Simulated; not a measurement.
W3+, 71 electrons, occupied as [Xe] 4f14 5d3.

Method: scalar-relativistic Kohn-Sham, LDA (Slater exchange, Perdew-Wang correlation), spin-polarised, spherical densities, finite nucleus; open shells are filled with parallel spins first (spin-orbit coupling, left out, can overturn this in heavy ions); Fermi nuclear charge, rms radius 5.3658 fm; computed with a radial shooting solver on a logarithmic mesh with Libxc functionals.

Energy parts (eV):
| part | energy |
|---|---|
| total | -438886.17 |
| kinetic | 483292.56 |
| electron-nucleus | -1083164.86 |
| Hartree | 169489.42 |
| exchange-correlation | -8503.29 |

Orbitals (lengths in bohr, moments of r in powers of bohr; <r^-3> diverges for s and p1/2):
| orbital | occ. | eigenvalue (eV) | <r^-3> |
|---|---|---|---|
| 1s down | 1 | -69440.83 | - |
| 1s up | 1 | -69440.83 | - |
| 2s up | 1 | -12011.61 | - |
| 2s down | 1 | -12011.46 | - |
| 2p up | 3 | -10515.64 | 19730 |
| 2p down | 3 | -10515.52 | 19730 |
| 3s up | 1 | -2788.281 | - |
| 3s down | 1 | -2788.219 | - |
| 3p up | 3 | -2345.068 | 4399 |
| 3p down | 3 | -2345.002 | 4399 |
| 3d up | 5 | -1833.459 | 565.7 |
| 3d down | 5 | -1833.355 | 565.7 |
| 4s up | 1 | -597.6705 | - |
| 4s down | 1 | -597.5288 | - |
| 4p up | 3 | -452.1585 | 1025 |
| 4p down | 3 | -452.0154 | 1025 |
| 4d up | 5 | -267.4648 | 112.7 |
| 4d down | 5 | -267.2874 | 112.7 |
| 5s up | 1 | -108.8059 | - |
| 5s down | 1 | -107.4640 | - |
| 5p up | 3 | -72.8272 | 150.1 |
| 5p down | 3 | -71.1104 | 153.2 |
| 4f up | 7 | -62.7164 | 19.08 |
| 4f down | 7 | -62.3623 | 19.20 |
| 5d up | 3 | -32.3017 | 8.796 |
| 5d down | 0 | -30.1724 | 8.902 |

The highest occupied level is 5d up at -32.302 eV. The electron density at the nucleus is 1.51e+06 e/bohr^3 (large components only). Summed over all electrons, <r^2> = 35.80 bohr^2, which gives a Langevin (diamagnetic) susceptibility term of -28.4 x 10^-6 cm^3/mol. The density falls to 0.001 e/bohr^3 at r = 3.41 bohr. Spin moment in Bohr magnetons: 3.

Time and hardware: the run behind this took 0.28 s (wall time) on one thread (processor not recorded).
